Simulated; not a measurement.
All-electron atom: Sn in [Kr] 4d7 5s2 5p5 (not the ground configuration). All-electron calculation, scalar-relativistic Kohn-Sham, SCAN, spin-polarised, spherical densities, finite nucleus; open shells are filled with parallel spins first (spin-orbit coupling, left out, can overturn this in heavy ions); meta-GGA in the generalised Kohn-Sham scheme; Fermi nuclear charge, rms radius 4.6519 fm. Program: a radial shooting solver on a logarithmic mesh with Libxc functionals.

Unscreened Slater integrals over Kohn-Sham orbitals (cm^-1). They are taken over the spin-up orbitals.

| integral | value |
|---|---|
| F0(5p,5p) | 77689 |
| F2(5p,5p) | 41301 |
| F0(5p,5s) | 84691 |
| G1(5p,5s) | 55268 |
| F0(5p,4d) | 98155 |
| F2(5p,4d) | 26736 |
| G1(5p,4d) | 8360.0 |
| G3(5p,4d) | 7694.2 |
| F0(5s,5s) | 94461 |
| F0(5s,4d) | 115860 |
| G2(5s,4d) | 14562 |
| F0(4d,4d) | 195270 |
| F2(4d,4d) | 99200 |
| F4(4d,4d) | 65875 |

Derived for the open shells (J is the average intra-shell exchange parameter used in DFT+U). 4d: Racah B = F2/49 - 5 F4/441 = 1278 cm^-1, C = 35 F4/441 = 5228 cm^-1, C/B = 4.09, F4/F2 = 0.664, J = (F2 + F4)/14 = 11790 cm^-1. 5p: J = F2/5 = 8260 cm^-1.

Timing: the calculation behind this needed 0.31 s (wall time) on one thread (processor not recorded).
